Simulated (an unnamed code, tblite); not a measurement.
Forces on SnH2Me(tBu) (C₅H₁₄Sn) at its r2SCAN-D4/def2-SVP geometry. Charge 0, multiplicity 1.

In the def2 sets Sn takes a core potential; there is no spin–orbit coupling. The xTB rows come from tblite. Another isomer (singlet) lies 0.47 eV lower at PBE0-D4/def2-TZVP; other spin states weren't run for this one.

GFN1-xTB (tblite), largest force 0.56 eV/Å:

```xyz
20
positions Å, forces eV/Å
C     2.698    0.491   -0.749    0.456   -0.067   -0.314
C    -0.707   -0.169    0.147    0.313    0.197    0.086
C    -1.172    0.235   -1.254   -0.339   -0.035   -0.446
C    -1.789    0.159    1.177   -0.516   -0.044    0.223
C    -0.378   -1.663    0.182   -0.128   -0.544   -0.057
Sn    1.112    0.967    0.641   -0.359    0.001    0.182
H     0.770    2.655    0.568    0.144   -0.292    0.121
H     1.616    0.572    2.243   -0.057    0.201   -0.276
H     2.385    0.729   -1.776    0.192   -0.140    0.468
H     2.945   -0.579   -0.690   -0.086    0.511   -0.075
H     3.599    1.075   -0.511   -0.378   -0.287   -0.151
H    -2.086   -0.327   -1.529    0.320    0.191    0.123
H    -1.417    1.309   -1.317    0.157   -0.390    0.138
H    -0.413    0.016   -2.024   -0.202    0.073    0.400
H    -2.048    1.231    1.181    0.208   -0.380   -0.073
H    -1.486   -0.120    2.201    0.010    0.092   -0.428
H    -2.717   -0.401    0.947    0.345    0.191    0.065
H    -0.034   -1.989    1.178   -0.113    0.253   -0.348
H     0.400   -1.934   -0.551   -0.270    0.238    0.274
H    -1.279   -2.258   -0.064    0.303    0.233    0.089
```

GFN2-xTB (tblite), largest force 0.60 eV/Å:

```
C 0.510 -0.040 -0.309
C -0.326 -0.166 -0.043
C -0.261 -0.075 -0.250
C -0.436 -0.105 0.098
C -0.155 -0.331 -0.055
Sn 0.005 0.180 0.220
H 0.131 -0.252 0.130
H -0.052 0.200 -0.234
H 0.189 -0.114 0.457
H -0.074 0.498 -0.054
H -0.393 -0.323 -0.186
H 0.432 0.246 0.180
H 0.137 -0.439 0.136
H -0.262 0.052 0.399
H 0.205 -0.456 -0.071
H -0.029 0.103 -0.492
H 0.460 0.235 0.061
H -0.152 0.247 -0.381
H -0.328 0.212 0.277
H 0.398 0.328 0.117
```

PBE-D4/def2-TZVP (unnamed code), largest force 0.15 eV/Å:

```
C 0.111 -0.037 -0.101
C -0.026 -0.014 -0.004
C -0.005 0.038 -0.082
C -0.060 0.026 0.066
C 0.044 -0.078 0.007
Sn -0.014 -0.050 -0.056
H -0.019 0.087 0.001
H 0.023 -0.018 0.085
H 0.013 -0.014 0.080
H -0.027 0.078 0.003
H -0.075 -0.039 -0.009
H 0.040 0.022 0.017
H 0.018 -0.062 0.007
H -0.044 0.013 0.046
H 0.019 -0.059 -0.004
H -0.011 0.016 -0.059
H 0.042 0.023 0.008
H -0.020 0.023 -0.057
H -0.045 0.016 0.043
H 0.037 0.031 0.011
```

Wall time with 20 atoms in the input: PBE-D4/def2-TZVP single point in the unnamed code, 4.6 s on 4 threads, on Arm Neoverse V2. The hosts were shared, and the unnamed code was a development build.
